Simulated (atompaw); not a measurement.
## Building the PAW (atompaw) potential for lithium (Li) (PBE, scalar-relativistic).

```json
{
 "Element": "lithium",
 "Generator": "atompaw 4.2.0.5",
 "Type": "PAW",
 "Functional": "PBE",
 "Relativity": "scalar-relativistic",
 "Frozen core": "none",
 "Valence charge": "3",
 "Reference configuration": "1s2 2s1 2p0",
 "Partial waves": "1s (bound); 2s (bound); 2p (bound, empty); 2p channel at 1.4 Ry",
 "Local potential": "ultrasoft scheme with l = 2 at 0 Ry, radius 2.80 bohr",
 "Core correction": "none",
 "Augmentation charge": "sinc compensation charge, radius 2.55 bohr; PAW radius 3.00 bohr; waves and projectors: bloechl"
}
```

All-electron outer shells of the reference configuration (PBE, scalar-relativistic, ld1.x):

| shell | level (eV) | outermost node (bohr) | outermost maximum (bohr) |
| --- | --- | --- | --- |
| 1s | -51.85 | – | 0.36 |
| 2s | -2.87 | 0.83 | 3.12 |
| 2p | -1.09 | – | 3.81 |

Calculated quality:

```json
{
  "Cutoffs needed": "12 Ry and 18 Ry (the cutoffs (Ry, on a coarse ladder) from which the occupation-weighted sum of valence levels, in a spherical-Bessel basis at the reference potential, stays within 10 and 1 mRy of its value at 400 Ry)",
  "Ghost test": "no extra level below or beside the all-electron valence levels (s, p, d, f tested) (spherical-Bessel basis up to 400 Ry, 20 bohr box)",
  "Lowest eigenvalue of the overlap operator": "1.00 (s channel)",
  "Overlap eigenvalues printed by atompaw (projector basis)": "0.173, 6.39, 17.6, 62.2",
  "Share of each valence orbital outside the PAW sphere": "1s 0 %, 2s 67 %, 2p 80 %"
}
```

Generation and tests took about 0.64 s on one core of a shared server CPU.
